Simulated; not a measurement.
H6Si3, SMILES `[SiH3][Si][SiH3]` (charge 0, multiplicity 1).

Cartesian coordinates (Å):
```xyz
9

Si    -1.5942     0.3227     0.1675
Si    -0.4323    -0.5317    -1.7061
Si     1.5661    -0.3566    -0.4554
H     -3.0459    -0.0043     0.2142
H     -1.0094     0.0677     1.5148
H     -1.4651     1.7886    -0.1192
H      2.8139    -0.2814    -1.2641
H      1.6265     0.6896     0.6048
H      1.5405    -1.6946     0.2210
```
Charge 0, multiplicity 1.

Q: Give the natural occupations of the active orbitals, the CASSCF energy and the corrected energy for frozen-core SC-NEVPT2@CASSCF(6e,6o)/cc-pVTZ // PBE0-D3(BJ)/def2-TZVP.

A: 
| Property | Result |
|---|---|
| natural occupations | 1.99, 1.98, 1.90, 0.07, 0.03, 0.02 |
| CASSCF energy | -870.2969 Ha |
| corrected energy | -870.6108 Ha |
